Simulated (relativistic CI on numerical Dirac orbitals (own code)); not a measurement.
Hyperfine structure of Pa XXXI, mass number 231

Computed by Dirac-Coulomb-Breit CI, KLI orbitals optimised for each configuration, QED by a radiative potential, unscaled Slater integrals (own radial code, finite nucleus).

Configurations in the expansion (outside the closed core [Kr] 4d10): 4f14 5s, 4f14 5p, 4f13 5s2, 4f14 5d, 4f12 5s 5p2, 4f14 5f, 4f13 5s 5p, 4f13 5p2, 4f12 5s2 5p, 4f14 5g, 4f12 5s 5d2, 4f13 5p 5d, 4f13 5s 5d, 4f12 5s2 5d, 4f14 6s, 4f12 5s 5p 5d. Levels of other configurations are missing.

Nuclear spin I = 3/2, μ = 1.99 μN, Q = -1.72 b (tables of Stone and Pyykkö). The electronic factors are computed for point nuclear moments, without core polarisation or the Bohr-Weisskopf and QED corrections.

```csv
Level,E (cm⁻¹),A (GHz),B (GHz)
4f14 5s 2S_1/2,0,1744,
4f14 5p 2P°_1/2,535488,581,
4f14 5p 2P°_3/2,1081451,42.8,-119
4f13 5s2 2F°_7/2,1111484,6.574,18.8
4f13 5s2 2F°_5/2,1196325,12.39,17.2
4f13 5s 5p 4G_5/2,1668250,-67.66,8.4
4f14 5d 2D_3/2,1916246,19.7,-19.4
```

Levels with J = 0, under 50 % of one LS term, or S terms without an open s electron are left out. Small factors come from cancelling terms and can be off by tens of per cent or more.

At this charge energies of transitions that change n are usually good to better than 1 %, and those within a shell (Δn = 0) to a few per cent.

(1) Give the hyperfine levels of 4f14 5s 2S_1/2 relative to its centre of gravity.

## Answers

(1) With K = F(F + 1) − I(I + 1) − J(J + 1), E = AK/2: F = 1: -2180, F = 2: 1308 GHz.

LS names give the leading component of a level, which can be under half, so a name can repeat, a term be missing and a line seem to break the LS rules.

Run time: the calculation behind this needed 2.5 s of wall time on one thread (processor not recorded).
